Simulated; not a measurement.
A set of 12 reactions (redistribution), with CCSD(T)/CBS values in kJ/mol:

```json
{"reaction": "`[OH][AlH][CH]=S` + `[SiH3]C[SeH]` → `[OH][AlH][CH2][SeH]` + `[SiH3]C=S`", "ΔE": "-2.9"}
{"reaction": "`C[SiH](S)CS` + `B[SiH2]CF` → `C[SiH](F)CS` + `B[SiH2]CS`", "ΔE": "-137.0"}
{"reaction": "`[F][Ge]([F])([Cl])[Cl]` + `C[SiH](O)I` → `[F][Ge]([Cl])([Cl])[I]` + `C[SiH](O)F`", "ΔE": "-82.1"}
{"reaction": "`C[SiH](F)[O][AlH2]` + `N[SiH2]C[SiH](N)Cl` → `C[Si](F)(Cl)[O][AlH2]` + `N[SiH2]C[SiH2]N`", "ΔE": "10.7"}
{"reaction": "`F[SiH]([AlH2])S` + `FCS[SiH3]` → `FC[SiH](F)[AlH2]` + `[SiH3]SS`", "ΔE": "90.5"}
{"reaction": "`C[S][GaH][Cl]` + `C[S][Ge][SH]` → `[SH][GaH][Cl]` + `C[S][Ge][S]C`", "ΔE": "-4.6"}
{"reaction": "`B[C](F)(Cl)[GeH3]` + `CC#C[SiH3]` → `[SiH3]C#[C][GeH3]` + `BC(C)(F)Cl`", "ΔE": "-40.3"}
{"reaction": "`BC(B)(C)F` + `[F][GeH2][CH2]Cl` → `B[CH2][GeH2][F]` + `BC(C)(F)Cl`", "ΔE": "-71.1"}
{"reaction": "`[F][GeH2][SH]` + `C[O][Mg][OH]` → `[OH][GeH]([F])[SH]` + `C[O][MgH]`", "ΔE": "73.5"}
{"reaction": "`NB([SiH3])C[SiH3]` + `C[CH2][GaH][Cl]` → `[SiH3][CH2][GaH][Cl]` + `CB(N)C[SiH3]`", "ΔE": "-81.9"}
{"reaction": "`CC[SiH]1[AlH][SiH2]1` + `B[SiH](C)C` → `C[SiH]1[AlH][SiH2]1` + `B[SiH](C)CC`", "ΔE": "1.5"}
{"reaction": "`C[SiH](S)O[SiH3]` + `[OH][Ga]([OH])[F]` → `C[SiH](O)S` + `[OH][Ga]([F])[O][SiH3]`", "ΔE": "5.2"}
```

Isolated molecules relaxed with PBE0-D4/def2-TZVP; ΔE leaves out vibrations. CCSD(T)/CBS is the MP2 limit (def2-TZVPP, def2-QZVPP) plus CCSD(T) − MP2 in def2-TZVPP, frozen cores. Functionals use def2-TZVPP. B3LYP here is the variant with VWN-RPA as its local correlation; programs differ in this. Elements past krypton have def2 core potentials. For Ga, Ge, I, Mg, Se outer-core shells are correlated without core-valence functions, which leaves a few kJ/mol of doubt a bond. Scalar relativity is left out up to krypton. One conformer a species, not always the lowest. Close contacts that the SMILES don't draw, and that count in the energies: Se···Al 2.72 Å in `[OH][AlH][CH2][SeH]`; S···Al 2.53 Å in `F[SiH]([AlH2])S`; Cl···B 2.11 Å in `B[C](F)(Cl)[GeH3]`; Cl···B 2.08 Å in `BC(C)(F)Cl`.

Give the mean, mean absolute and largest difference (level minus CCSD(T)/CBS, kJ/mol) for: r2SCAN-D4, PBE0-D4, ωB97X-V, B2PLYP, PBE, r2SCAN, PBE0, B3LYP, MP2/def2-TZVPP, SCS-MP2/def2-TZVPP, CCSD/def2-TZVPP, MP2/def2-QZVPP, HF/CBS(def2), CCSD/CBS(def2). (Best estimate.)

The program gave:
```tsv
level	mean	mean absolute	largest
r2SCAN-D4	0.4	4.1	12.1
PBE0-D4	2.0	4.4	13.0
ωB97X-V	1.2	3.2	-9.9
B2PLYP	-0.8	1.6	-4.6
PBE	2.9	6.0	18.0
r2SCAN	0.3	4.1	11.9
PBE0	1.7	4.4	12.1
B3LYP	-0.3	3.7	-9.2
MP2/def2-TZVPP	-0.8	3.1	9.6
SCS-MP2/def2-TZVPP	-1.2	2.3	-4.7
CCSD/def2-TZVPP	-1.0	2.1	-7.2
MP2/def2-QZVPP	-0.4	2.7	7.3
HF/CBS(def2)	-4.4	6.6	-23.7
CCSD/CBS(def2)	-0.3	1.5	-5.3
```

The largest T1 diagnostic in the set is 0.016, for `[OH][AlH][CH]=S` (customary mark 0.02).

CCSD(T)/CBS is a level of theory with its own doubt, and the functionals carry their triple-zeta basis error, so these figures describe this set and don't rank the functionals.

Wall-clock times of runs on species here (5 to 16 atoms): PBE0-D4/def2-TZVPP single point (47 runs), 0.9 to 6.5 s each on 2 to 4 threads, plus one NVIDIA H100 GPU for 3 of the runs; r2SCAN-D4/def2-TZVPP single point (47 runs), 1.4 to 9.5 s each on 2 to 4 threads, plus one NVIDIA H100 GPU for 3 of the runs; wB97X-V/def2-TZVPP single point (47 runs), 2.2 to 15 s each on 2 to 4 threads, plus one NVIDIA H100 GPU for 3 of the runs; MP2/def2-QZVPP single point (44 runs), 3.3 to 42 s each on 2 to 4 threads, plus one NVIDIA H100 GPU for 4 of the runs; CCSD(T)/def2-TZVPP single point (47 runs), 2.1 s to 15 min each on 2 to 4 threads, plus one NVIDIA H100 GPU for 7 of the runs; PBE0-D4/def2-TZVP vibrational analysis (31 runs), 36 s to 6 min each on 2 to 4 threads, plus one NVIDIA H100 GPU for 2 of the runs. They ran on various AMD EPYC, Arm Neoverse and Intel Xeon processors (where recorded). Some hosts and some GPUs were shared, and the program was a development build.
